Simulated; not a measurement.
`CCB(C)O` + H₂S → `CCB(O)S` + CH₄  (ligand exchange at a B–C bond)

Program: an electronic-structure code. Geometries: PBE0-D4/def2-TZVP. ΔE: electronic, gas phase. CCSD(T)/CBS is the MP2 limit (def2-TZVPP, def2-QZVPP) plus CCSD(T) − MP2 in def2-TZVPP, frozen cores. This one scheme is used for every species. DFT in def2-TZVPP. B3LYP here is the variant with VWN-RPA as its local correlation; programs differ in this. Each species was taken in one conformer, which may not be the lowest.

Is it downhill or uphill in electronic energy at CCSD(T)/CBS, and by how much? (Best estimate.)

The program gave: Downhill: ΔE = -0.73 eV.

What do these levels give: PBE-D4, revPBE-D4, B3LYP-D4, r2SCANh-D4, CAM-B3LYP-D4, ωB97X-V, PBE-QIDH, r2SCAN0, RPA@PBE/def2-TZVPP, CCSD(T)/def2-SVP, CCSD(T)/def2-TZVPP, HF/CBS(def2)? (Best estimate.)

Computed: PBE-D4 -0.77, revPBE-D4 -0.78, B3LYP-D4 -0.75, r2SCANh-D4 -0.78, CAM-B3LYP-D4 -0.71, ωB97X-V -0.73, PBE-QIDH -0.76, r2SCAN0 -0.77, RPA@PBE/def2-TZVPP -0.70, CCSD(T)/def2-SVP -0.78, CCSD(T)/def2-TZVPP -0.72, HF/CBS(def2) -0.71 eV.

Largest T1 diagnostic among the species: 0.012.

At CCSD(T), def2-SVP lies −0.05 eV from the extrapolated value and def2-TZVPP +0.01 eV. Leaving LDA and LC-ωPBE aside and taking each functional with its dispersion term where it has one, the values, not all of them listed here, spread over 0.07 eV, from r2SCAN-D4 to CAM-B3LYP-D4. LDA lies +0.04 eV from PBE without D4.

Wall times of runs on species here (3 to 14 atoms): revPBE-D4/def2-TZVPP single point (4 runs), 0.15 to 2.2 s each; CCSD(T)/def2-TZVPP single point (4 runs), 0.3 s to 4.1 min each. They ran on 2 to 4 threads of Arm Neoverse V1 or Arm Neoverse V2 (where recorded). Some hosts were shared, so the times are rough. The program was a development build.
